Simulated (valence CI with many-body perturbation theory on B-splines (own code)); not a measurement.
## From CI to CI+MBPT in Fl XLI

Computed by relativistic CI+MBPT: six valence electrons over a frozen Dirac-Fock core [Xe] 4f14, radial functions for each j: 7 s, 7 p, 8 d, 6 f, 4 g, 1 h, with the one-electron correlation potential Σ1 (screened to all orders), the two-electron term Σ2, the three-electron term Σ3, Breit, model QED; selected single and double excitations, second order for the rest, scaled by the run's own slope (own B-spline code, finite nucleus).

The last digits are not significant, and no measured levels were compared; by estimate large intervals hold to a few tenths of a per cent, small ones and those within an open d or f shell to about a per cent. Among the levels kept, up to 560 cm⁻¹ of a level comes from second order outside the variational space, and about a tenth of that is noise between levels of different J, which matters for small intervals. The list stops below the first excitations out of the core. Only levels of the ground parity were solved; by the run's estimate the other parity begins above the list, which can be wrong where configurations are misplaced. The start configuration was taken from a lighter ion of the sequence.

Each rung adds one term. CI alone is the Dirac-Coulomb CI over the frozen core; QED comes last and gives the full result, which names the levels. Energies are above (5d3/2^4 5d5/2^2) J=4 on the same rung, in eV.

Levels are named by their leading jj configuration (3d3/2^4 stands for four electrons in 3d with j = 3/2), which in mixed levels can hold well under half, so a name can repeat and another be missing. Letters in brackets count levels of one name in rising energy.

| Level | CI alone | + Σ1 | + Σ2 | + Σ3 | + Breit | Full |
| --- | --- | --- | --- | --- | --- | --- |
| (5d3/2^4 5d5/2^2) J=2 | 2.45 | 2.45 | 2.50 | 2.40 | 2.44 | 2.44 |
| (5d3/2^4 5d5/2^2) J=0 | 8.73 | 8.74 | 9.00 | 8.76 | 8.84 | 8.84 |
| (5d3/2^3 5d5/2^3) J=3 [a] | 40.58 | 40.89 | 41.29 | 41.27 | 40.76 | 40.85 |
| (5d3/2^3 5d5/2^3) J=4 [a] | 41.01 | 41.32 | 41.62 | 41.61 | 41.08 | 41.17 |
| (5d3/2^3 5d5/2^3) J=1 [a] | 42.08 | 42.39 | 42.92 | 42.82 | 42.33 | 42.42 |
| (5d3/2^3 5d5/2^3) J=5 | 44.18 | 44.49 | 44.63 | 44.55 | 43.96 | 44.05 |
| (5d3/2^3 5d5/2^3) J=6 | 44.66 | 44.97 | 45.00 | 44.94 | 44.32 | 44.41 |
| (5d3/2^3 5d5/2^3) J=2 [a] | 46.09 | 46.39 | 46.75 | 46.53 | 46.01 | 46.10 |
| (5d3/2^3 5d5/2^3) J=3 [b] | 46.71 | 47.02 | 47.30 | 47.14 | 46.60 | 46.68 |
| (5d3/2^3 5d5/2^3) J=0 | 49.08 | 49.39 | 49.61 | 49.33 | 48.82 | 48.90 |
| (5d3/2^3 5d5/2^3) J=1 [b] | 50.95 | 51.26 | 51.52 | 51.21 | 50.73 | 50.82 |
| (5d3/2^3 5d5/2^3) J=4 [b] | 51.61 | 51.92 | 52.14 | 51.88 | 51.33 | 51.42 |
| (5d3/2^3 5d5/2^3) J=2 [b] | 51.62 | 51.94 | 52.24 | 51.96 | 51.44 | 51.53 |
| (5d3/2^3 5d5/2^3) J=3 [c] | 51.79 | 52.10 | 52.29 | 52.01 | 51.49 | 51.57 |
| (5d3/2^2 5d5/2^4) J=2 [a] | 83.13 | 83.74 | 84.65 | 84.53 | 83.49 | 83.66 |
| (5d3/2^2 5d5/2^4) J=0 [a] | 83.80 | 84.41 | 85.42 | 85.29 | 84.27 | 84.44 |
| (5d3/2^2 5d5/2^4) J=4 [a] | 85.58 | 86.20 | 86.94 | 86.79 | 85.70 | 85.87 |
| (5d3/2^2 5d5/2^4) J=3 [a] | 86.12 | 86.74 | 87.46 | 87.29 | 86.22 | 86.40 |
| (5d3/2^2 5d5/2^4) J=5 | 87.41 | 88.03 | 88.60 | 88.45 | 87.32 | 87.49 |
| (5d3/2^2 5d5/2^4) J=6 | 89.02 | 89.64 | 90.09 | 89.89 | 88.70 | 88.87 |
| (5d3/2^2 5d5/2^4) J=3 [b] | 89.26 | 89.88 | 90.55 | 90.29 | 89.20 | 89.38 |
| (5d3/2^2 5d5/2^4) J=1 | 89.25 | 89.86 | 90.58 | 90.26 | 89.21 | 89.38 |
| (5d3/2^2 5d5/2^4) J=4 [b] | 90.76 | 91.38 | 91.97 | 91.72 | 90.60 | 90.78 |
| (5d3/2^2 5d5/2^4) J=2 [b] | 90.95 | 91.56 | 92.24 | 91.88 | 90.80 | 90.97 |
| (5d3/2^2 5d5/2^4) J=2 [c] | 94.67 | 95.29 | 96.13 | 95.70 | 94.66 | 94.83 |
| (5d3/2^2 5d5/2^4) J=4 [c] | 96.56 | 97.18 | 97.69 | 97.33 | 96.24 | 96.41 |
| (5d3/2^2 5d5/2^4) J=2 [d] | 101.62 | 102.24 | 102.77 | 102.22 | 101.17 | 101.35 |
| (5d3/2^2 5d5/2^4) J=0 [b] | 107.43 | 108.05 | 108.68 | 107.96 | 106.96 | 107.14 |
| (5d3/2 5d5/2^5) J=1 | 128.18 | 129.10 | 130.61 | 130.31 | 128.73 | 129.00 |
| (5d3/2 5d5/2^5) J=4 | 132.94 | 133.86 | 135.09 | 134.73 | 133.08 | 133.35 |
| (5d3/2 5d5/2^5) J=2 | 134.41 | 135.33 | 136.60 | 136.12 | 134.51 | 134.78 |

Question: How does the ionisation energy move along the ladder, and which term matters most?

Answer: CI alone 1478.5, + Σ1 1480.9, + Σ2 1484.0, + Σ3 1483.9, + Breit 1483.1, + QED 1483.2 eV. The largest step is Σ2, 3.1 eV.

Cost: the run behind this took 39 min on one thread of Intel Xeon at 2.3 GHz. The host was shared with other jobs.
